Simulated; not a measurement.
The numbers below are computed, except where a source is named.
All-electron atom: Os3+ in [Xe] 4f14 5d5 (the NIST ground configuration). Level of theory: Dirac Kohn-Sham, BLYP, spin-unpolarised, spherical densities, point nucleus; open shells fill j = l - 1/2 first (a radial shooting solver on a logarithmic mesh with Libxc functionals).

X-ray form factor f0, the Fourier transform of the density (f0(0) = 73):

| sin(theta)/lambda (1/angstrom) | f0 (electrons) |
|---|---|
| 0.05 | 72.328 |
| 0.1 | 70.433 |
| 0.15 | 67.621 |
| 0.2 | 64.264 |
| 0.25 | 60.695 |
| 0.3 | 57.149 |
| 0.4 | 50.605 |
| 0.5 | 45.010 |
| 0.6 | 40.268 |
| 0.8 | 32.625 |
| 1 | 26.748 |
| 1.25 | 21.463 |
| 1.5 | 18.051 |
| 2 | 14.239 |

Time and hardware: the run behind this took 0.25 s of wall time on one thread (processor not recorded).
